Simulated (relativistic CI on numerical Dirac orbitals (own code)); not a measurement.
# Slater and spin-orbit integrals, Sg87+

Method of calculation: Dirac-Coulomb-Breit CI, KLI orbitals optimised for each configuration, model QED (radiative potential, 1s self-energy scaled to tabulated hydrogen-like ionisation energies), unscaled Slater integrals (own radial code, finite nucleus).

Slater integrals F^k, G^k are unscaled and averaged over j, outside the closed core [Ne]; ζ comes from projecting the Hamiltonian with its Breit term on Σ l·s of the shell.

- 3s²3p⁶3d: ζ(3d) = 1.3123e+06 cm⁻¹; <r>(3d) = 0.1069, <r^2>(3d) = 0.01321 (bohr units).
- 3s²3p⁵3d²: ζ(3p) = 1.1442e+07, F^2(3d,3d) = 955960, F^4(3d,3d) = 618020, F^2(3p,3d) = 830700, G^1(3p,3d) = 878130, G^3(3p,3d) = 585110, ζ(3d) = 1.3065e+06 cm⁻¹; <r>(3p) = 0.1163, <r^2>(3p) = 0.01589, <r>(3d) = 0.1069, <r^2>(3d) = 0.01323 (bohr units).
- 3s3p⁶3d²: F^2(3d,3d) = 955860, F^4(3d,3d) = 617950, G^2(3s,3d) = 738610, ζ(3d) = 1.3112e+06 cm⁻¹; <r>(3s) = 0.1123, <r^2>(3s) = 0.01459, <r>(3d) = 0.107, <r^2>(3d) = 0.01323 (bohr units).

**Question.** Give the Racah parameters of the d shell in 3s²3p⁵3d².

**Answer.** B = F²/49 − 5F⁴/441 = 12502 cm⁻¹ and C = 35F⁴/441 = 49049 cm⁻¹.

Averages of the first 10 configurations, taken without configuration mixing, which lowers the lowest level and can move excited configurations by several eV; other configurations of the list can lie among them:

```tsv
Configuration	Parity	States	Average energy above the lowest level (eV)
3s²3p⁶3d	even	10	245.6
3s²3p⁵3d²	odd	270	1632.8
3s3p⁶3d²	even	90	3449.6
3s²3p⁶4s	even	2	4716.2
3s²3p⁶4p	odd	6	5422.5
3s²3p⁶4d	even	10	5986.6
3s²3p⁵3d4s	odd	120	6088.8
3s²3p⁶4f	odd	14	6247.2
3s²3p⁵3d4p	even	360	6795.7
3p⁶3d³	even	120	6672.3
```

Time and hardware: the run behind this needed 0.67 s on one thread of Intel Xeon Platinum 8375C (Ice Lake). The host was shared with other jobs.
